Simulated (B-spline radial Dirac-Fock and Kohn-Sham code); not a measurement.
Subshell photoionisation cross sections of Og against photon energy

System: the free oganesson atom, [Rn] 5f14 6d10 7s2 7p6 (predicted ground configuration).

Input file task.json (cfg lists n, l and occupation; rrms is the nuclear radius in fm):

```json
{"items": [{
  "Z": 118,
  "q": 0,
  "cfg": [[1, 0, 2], [2, 0, 2], [2, 1, 6], [3, 0, 2], [3, 1, 6], [3, 2, 10], [4, 0, 2], [4, 1, 6], [4, 2, 10], [4, 3, 14], [5, 0, 2], [5, 1, 6], [5, 2, 10], [5, 3, 14], [6, 0, 2], [6, 1, 6], [6, 2, 10], [7, 0, 2], [7, 1, 6]],
  "A": 295,
  "rrms": 6.1352,
  "do": ["binding", "quiet", "photo"],
  "hv": [115.0, 125.0, 241.0, 255.0, 328.0, 646.0, 880.0, 1010.0, 1190.0, 1250.0, 1560.0, 2540.0, 3610.0, 5320.0, 6450.0, 16100.0, 18500.0, 23200.0, 87100.0, 89700.0, 122000.0, 123000.0, 130000.0, 142000.0]
}]}
```

Launch: `python xray_run.py task.json out`

Calculated with a radial B-spline solver, using independent-particle photoionisation in a Dirac-Hartree-Slater potential with a Latter tail, all multipoles, thresholds from Dirac-Fock ΔSCF. Values are in kb per electron; a dash marks an energy below the computed threshold.

```tsv
hν (eV)	1s	3d5/2	4s	5p3/2	7p3/2
115	–	–	–	–	15.8
125	–	–	–	–	13.4
241	–	–	–	–	4.61
255	–	–	–	–	4.27
328	–	–	–	–	3.06
646	–	–	–	41.1	1.28
880	–	–	–	28.3	0.845
1010	–	–	–	24.1	0.699
1190	–	–	–	19.7	0.555
1250	–	–	–	18.5	0.518
1560	–	–	–	13.9	0.374
2540	–	–	–	6.80	0.175
3610	–	–	–	3.85	0.0976
5320	–	–	2.66	1.96	0.0488
6450	–	–	2.00	1.37	0.0341
16100	–	1.76	0.471	0.213	0.00525
18500	–	1.13	0.370	0.157	0.00385
23200	–	0.535	0.250	0.0930	0.00228
87100	–	0.00496	0.0183	0.00305	7.51e-05
89700	–	0.00445	0.0172	0.00281	6.92e-05
122000	–	0.00144	0.00883	0.00118	2.91e-05
123000	–	0.00140	0.00867	0.00115	2.84e-05
130000	–	0.00115	0.00768	0.000985	2.43e-05
142000	–	0.000831	0.00632	0.000765	1.89e-05
```

At 142000 eV the multipoles beyond E1 give 63.5 % of 3d5/2, 7.0 % of 4s, 39.1 % of 5p3/2, 39.0 % of 7p3/2.

Run: 7.8 s of CPU time on 1 thread of Intel(R) Xeon(R) 6975P-C (shared host), peak memory 0.59 GiB.
